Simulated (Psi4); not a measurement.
Someone meant to run HF/def2-SVP in Psi4 on Cl2Ni (SMILES [Cl][Ni][Cl]), triplet, geometry from GFN2-xTB (such geometries of metal compounds can be far from the true shape).

Psi4 was given this input:
```
memory 2 GB

molecule mol {
0 3
Ni    0.00000000    0.00000000    0.00000000
Cl    0.00000000    0.00000000    3.65629094
Cl   -0.00000000   -0.00000000   -3.65629094
}

set {
  basis def2-svp
  reference uhf
}

energy('scf')
print_variables()
```

Output, abridged:

```
   => Loading Basis Set <=

    Name: DEF2-SVP
    Role: ORBITAL
    Keyword: BASIS

         ---------------------------------------------------------
                                   SCF
               by Justin Turney, Rob Parrish, Andy Simmonett
                          and Daniel G. A. Smith
                              UHF Reference
         ---------------------------------------------------------

  ==> Geometry <==

    Molecular point group: d2h
    Full point group: D_inf_h

    Geometry (in Angstrom), charge = 0, multiplicity = 3:

       Center              X                  Y                   Z               Mass
    ------------   -----------------  -----------------  -----------------  -----------------
         NI           0.000000000000     0.000000000000     0.000000000000    57.935342410000
         CL           0.000000000000     0.000000000000     3.656290940000    34.968852682000
         CL           0.000000000000     0.000000000000    -3.656290940000    34.968852682000

  Running in d2h symmetry.

  Rotational constants: A = ************  B =      0.01803  C =      0.01803 [cm^-1]
  Rotational constants: A = ************  B =    540.53563  C =    540.53563 [MHz]
  Nuclear repulsion =  158.697111641683279

  Charge       = 0
  Multiplicity = 3
  Electrons    = 62
  Nalpha       = 32
  Nbeta        = 30

  ==> Algorithm <==

  SCF Algorithm Type is DF.
  DIIS enabled.
  MOM disabled.
  Fractional occupation disabled.
  Guess Type is SAD.
  Energy threshold   = 1.00e-06
  Density threshold  = 1.00e-06
  Integral threshold = 1.00e-12

  ==> Primary Basis <==

  Basis Set: DEF2-SVP
    Blend: DEF2-SVP
    Number of shells: 27
    Number of basis functions: 67
    Number of Cartesian functions: 74
    Spherical Harmonics?: true
    Max angular momentum: 3

   => Loading Basis Set <=

    Name: (DEF2-SVP AUX)
    Role: JKFIT
    Keyword: DF_BASIS_SCF

  ==> Integral Setup <==

  SCF_SUBTYPE=INCORE selected. In-core MEM_DF algorithm will be used.
  Using in-core AOs.

  ==> MemDFJK: Density-Fitted J/K Matrices <==

    J tasked:                   Yes
    K tasked:                   Yes
    wK tasked:                   No
    Algorithm:                 Core
    Schwarz Cutoff:           1E-12
    Mask sparsity (%):      23.8806
    Fitting Condition:        1E-10

   => Auxiliary Basis Set <=

  Basis Set: (DEF2-SVP AUX)
    Blend: DEF2-UNIVERSAL-JKFIT
    Number of shells: 134
    Number of basis functions: 520
[...]
  Energy and wave function converged.

  ==> Post-Iterations <==

   @Spin Contamination Metric:   6.927739153E-03
   @S^2 Expected:                2.000000000E+00
   @S^2 Observed:                2.006927739E+00
   @S   Expected:                1.000000000E+00
   @S   Observed:                1.000000000E+00

    Orbital Energies [Eh]
    ---------------------

    Alpha Occupied:

[...]
    Alpha Virtual:

[...]
    Beta Occupied:

[...]
    Beta Virtual:

[...]
      14B1u    5.835973

    Final Occupation by Irrep:
             Ag   B1g   B2g   B3g    Au   B1u   B2u   B3u
    DOCC [    10,    1,    2,    2,    0,    7,    4,    4 ]
    SOCC [     0,    0,    1,    1,    0,    0,    0,    0 ]
    NA   [    10,    1,    3,    3,    0,    7,    4,    4 ]
    NB   [    10,    1,    2,    2,    0,    7,    4,    4 ]

  @DF-UHF Final Energy: -2425.18389728356215

   => Energetics <=

    Nuclear Repulsion Energy =            158.6971116416832785
    One-Electron Energy =               -3677.9518737547277851
    Two-Electron Energy =                1094.0708648294821614
    Total Energy =                      -2425.1838972835621462

  UHF NO Occupations:
  HONO-2 :   10 Ag 1.9977076
  HONO-1 :    3B2g 1.0000000
  HONO-0 :    3B3g 1.0000000
  LUNO+0 :   11 Ag 0.0022924
  LUNO+1 :    2B1g 0.0002578
  LUNO+2 :   12 Ag 0.0002578
  LUNO+3 :    5B3u 0.0001539

Computation Completed

Properties will be evaluated at   0.000000,   0.000000,   0.000000 [a0]

Properties computed using the SCF density matrix

 Multipole Moments:

 ------------------------------------------------------------------------------------
     Multipole            Electronic (a.u.)      Nuclear  (a.u.)        Total (a.u.)
 ------------------------------------------------------------------------------------

 L = 1.  Multiply by 2.5417464519 to convert [e a0] to [Debye]
 Dipole X            :          0.0000000            0.0000000            0.0000000
 Dipole Y            :          0.0000000            0.0000000            0.0000000
 Dipole Z            :          0.0000000            0.0000000            0.0000000
 Magnitude           :                                                    0.0000000

 ------------------------------------------------------------------------------------

  Variable Map:
  ----------------------------------------------------------------------------
[...]
  Array Variable Map:
  ----------------------------------------------------------------------------
[...]
[...]
```

Task: Why isn't this the intended calculation, and what should change?

Result: Coordinates in bohr were typed where the program reads ångström. The run ends without an error, but with the wrong result: -2425.18390 Eh against -2425.43458 Eh for the correct input (157.3 kcal/mol). Signs: nuclear repulsion 158.70 Eh in place of 299.89 Eh. Mend: convert the coordinates to ångström or declare the unit.
```diff
 0 3
-Ni    0.00000000    0.00000000    0.00000000
-Cl    0.00000000    0.00000000    3.65629094
-Cl   -0.00000000   -0.00000000   -3.65629094
+Ni    0.000000    0.000000    0.000000
+Cl    0.000000    0.000000    1.934826
+Cl   -0.000000   -0.000000   -1.934826
 }
```
